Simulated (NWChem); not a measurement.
```tsv
	SMILES	formula	geometry optimised at
A	O([SiH2]C=O)C	C2H6O2Si	PBE-D3(BJ)/def2-SVP
B	C[SiH2][SiH3]	CH8Si2	PBE0/def2-SVP
C	Cl[Si@H]1C=CO1	C2H3ClOSi	B3LYP/6-31G* (spherical d)
D	C=COB(N)F	C2H5BFNO	PBE0/def2-SVP
```

**Question.** Rank by dipole moment, lowest first, as NWChem gives it at M06-2X/def2-SVP. Flexible species stand in one conformer each, which need not be the lowest.

**Answer.** B (0.86 D), A (1.61 D), C (1.95 D), D (3.24 D)
